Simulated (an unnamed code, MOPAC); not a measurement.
Vertical ionisation energy to the doublet of compounds of I, in eV, species as SMILES. Set-up: no spin-orbit coupling; def2 sets with scalar-relativistic core potentials past Kr; no dispersion term unless named; UHF or UKS for open shells; each state is the SCF solution reached for its charge and spin. Ab initio and DFT rows: single points at B3LYP-D3(BJ) geometries (unnamed code). Semi-empirical rows: differences of heats of formation at the shared geometry for vertical values.

wB97M-V/def2-TZVPD (unnamed code) is a level with limits of its own, not a measurement.

The rows were drawn at random among computed neutral closed-shell members with both values; the withheld row is one of them. Species whose geometry shows other bonds than their SMILES are left out. No case is left out for the size of its miss. Left out are saddle points of the reference geometry, anions that the best level run finds unbound, excited spin states, species near biochemistry, 298 K rows of species without real B3LYP wavenumbers, cases with under five habitual levels, runs that failed or that the program found above a lower state of the same kind, table entries that another table contradicts, and a share of species set aside by lot. Sets whose x spans too little, or whose line has r² under 0.6, are not shown.

| case | PM6 (MOPAC) (x) | wB97M-V/def2-TZVPD (unnamed code) (y) |
|---|---|---|
| CB(I)I | 9.18 | 9.53 |
| F[Si](F)(I)I [difluoro(diiodo)silane] | 9.56 | 10.27 |
| [CH3][Ge]([CH3])([CH3])[I] | 8.81 | 9.19 |
| [F][Ge]([F])([I])[F] [trifluoro(iodo)germane] | 10.37 | 11.25 |
| [Ga][I] | 9.32 | 9.11 |

Task: Fit y = a + b·x by least squares, and use it to estimate the value at wB97M-V/def2-TZVPD (unnamed code) for B(OC)(I)I, where PM6 (MOPAC) gives 9.09 eV.

Result: Means: x 9.4480, y 9.8700. Sums about the means: Sxx 1.3579, Sxy 1.9394. Slope b = Sxy/Sxx = 1.428, intercept a = mean y - b·mean x = -3.622; the rows scatter about the line by 0.300 (root mean square), r² = 0.86. A constant shift, the mean of y - x, would give 9.51 eV. Prediction for B(OC)(I)I: 9.36 eV. The value at wB97M-V/def2-TZVPD (unnamed code) is 9.45 eV, so the fit misses by -0.09 eV, against -0.36 eV without it. The fit is meant for species like these alone.
